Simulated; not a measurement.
Values are calculated unless marked as measured or tabulated.
Q: These are the eigenvalues of the occupied orbitals of an atom or ion with whole-number occupations (hartree). Code: a radial shooting solver on a logarithmic mesh with Libxc functionals. Model: Dirac Kohn-Sham, PBEsol, spin-unpolarised, spherical densities, point nucleus.

orbital  eigenvalue
1s1/2     -4934.593
2s1/2     -1235.782
2p1/2     -1220.755

Which element is it, and in what charge state? The configuration may be excited. Open shells, if any, fill j = l - 1/2 first.

A: Z = 94, plutonium, charge +89: Pu89+ in [He] 2s2 2p1. The list shows which subshells hold electrons but not how many an open one holds; the 1s level, -4934.6 hartree, gives Z - s = 99.3 by -(Z - s)^2/2, which with screening and relativity narrows Z to a few neighbours, and the depths of the outer levels then fix element, charge and occupations together.

Run time: the run behind this took 0.05 s (wall time) on one thread (processor not recorded).
